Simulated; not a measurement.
Isolated molecules relaxed with PBE0-D4/def2-TZVP; ΔE leaves out vibrations. CCSD(T)/CBS adds triple-zeta CCSD(T) − MP2 to the extrapolated MP2 energy (def2 sets, frozen cores). DFT in def2-TZVPP. B3LYP here is the variant with VWN-RPA as its local correlation; programs differ in this. For As outer-core shells are correlated without core-valence functions, which leaves a few kJ/mol of doubt a bond. Scalar relativity is left out up to krypton. One conformer a species, not always the lowest.

`CC#CS[SiH3]` + `[SiH3]C[AsH2]` → `C[SiH2]C[AsH2]` + `C#CS[SiH3]`  (formal exchange of groups at a C–C bond)

| level | ΔE (kJ/mol) | difference from CCSD(T)/CBS |
| --- | --- | --- |
| PBE-D4 | -10.3 | 8.6 |
| r2SCAN-D4 | -14.1 | 4.8 |
| PBE0-D4 | -11.0 | 7.9 |
| B3LYP-D4 | -12.9 | 6.0 |
| ωB97X-V | -14.3 | 4.6 |
| ωB97M-V | -17.9 | 1.0 |
| B2PLYP | -12.9 | 6.0 |
| PBE | -8.0 | 10.9 |
| r2SCAN | -13.6 | 5.3 |
| PBE0 | -8.9 | 10.0 |
| B3LYP | -9.0 | 9.9 |
| HF/def2-TZVPP | -8.4 | 10.5 |
| MP2/def2-TZVPP | -17.6 | 1.3 |
| SCS-MP2/def2-TZVPP | -15.4 | 3.5 |
| CCSD/def2-TZVPP | -16.7 | 2.2 |
| CCSD(T)/def2-TZVPP | -17.5 | 1.4 |
| HF/def2-QZVPP | -8.5 | 10.4 |
| MP2/def2-QZVPP | -18.4 | 0.5 |
| SCS-MP2/def2-QZVPP | -16.3 | 2.6 |
| HF/CBS(def2) | -8.5 | 10.4 |
| MP2/CBS(def2) | -19.0 | -0.1 |
| CCSD/CBS(def2) | -18.2 | 0.7 |
| CCSD(T)/CBS | -18.9 | 0 |

Largest T1 diagnostic among the species: 0.013.

In def2-TZVPP, CCSD(T) changes the Hartree–Fock value by −9.0 kJ/mol (the triples alone add −0.7 kJ/mol) and MP2 changes it by −9.1 kJ/mol. The D4 term adds −3.9 kJ/mol with B3LYP and −2.1 kJ/mol with PBE0; it sums over pairs of atoms, weighted by their polarisabilities, and B3LYP, whose exchange is more repulsive, gets the larger term.

CCSD(T)/CBS has its own doubt, a few kJ/mol and more with outer-core shells, so smaller differences from it don't rank the levels.

Wall times of runs on species here (8 to 13 atoms): PBE-D4/def2-TZVPP single point (4 runs), 2.6 to 3.7 s each on 2 to 4 threads; r2SCAN-D4/def2-TZVPP single point (4 runs), 5 to 8.5 s each on 2 to 4 threads; MP2/def2-QZVPP single point (4 runs), 22 to 45 s each on 2 to 4 threads; PBE0-D4/def2-TZVP vibrational analysis (2 runs), 2.4 to 3.5 min each on 2 threads. They ran on Arm Neoverse V1 or Arm Neoverse V2. The hosts were shared with other jobs. The program was a development build.
